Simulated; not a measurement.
Reactions of ClH₆NOSi₂, SMILES `N[SiH](Cl)O[SiH3]`.

Program: an electronic-structure code. Geometries: PBE0-D4/def2-TZVP. ΔE: electronic, gas phase. CCSD(T)/CBS is the MP2 limit (def2-TZVPP, def2-QZVPP) plus CCSD(T) − MP2 in def2-TZVPP, frozen cores. This one scheme is used for every species. Functionals use def2-TZVPP. B3LYP here is the variant with VWN-RPA as its local correlation; programs differ in this. Elements past krypton have def2 core potentials. For Cd, Ge outer-core shells are correlated without core-valence functions, which leaves a few kJ/mol of doubt a bond. Scalar relativity is left out up to krypton. Each species was taken in one conformer, which may not be the lowest.

| reaction | CCSD(T)/CBS(def2) (kJ/mol) |
| --- | --- |
| `N[SiH](Cl)O[SiH3]` + NH₃ → `N[SiH](N)O[SiH3]` + HCl | 41 |
| `N[SiH](Cl)O[SiH3]` + `[NH2][GeH2][OH]` → `[NH2][GeH2][O][SiH](N)Cl` + silanol | -12 |
| `N[SiH](Cl)O[SiH3]` + `[SiH3][O][Cd][Cl]` → `[SiH3]O[SiH](Cl)O[SiH3]` + `[NH2][Cd][Cl]` | ? |
| `N[SiH](Cl)O[SiH3]` + `NB1C=N1` → `N[SiH2]O[SiH](N)Cl` + `B1C=N1` | 21 |

**Question.** Fill in the missing values. (Estimate.)

**Answer.** The calculation gave: `N[SiH](Cl)O[SiH3]` + `[SiH3][O][Cd][Cl]` → `[SiH3]O[SiH](Cl)O[SiH3]` + `[NH2][Cd][Cl]`: -33.7 kJ/mol.

Largest T1 diagnostic: 0.014, for `[SiH3][O][Cd][Cl]`.

Wall-clock times of runs on species here: PBE0-D4/def2-TZVP vibrational analysis (9 runs), 1.5 to 89 s each. They ran on 2 to 4 threads of various AMD EPYC and Arm Neoverse processors (where recorded), plus one NVIDIA H100 GPU for one of the runs. Some shared hosts and GPUs; development build.
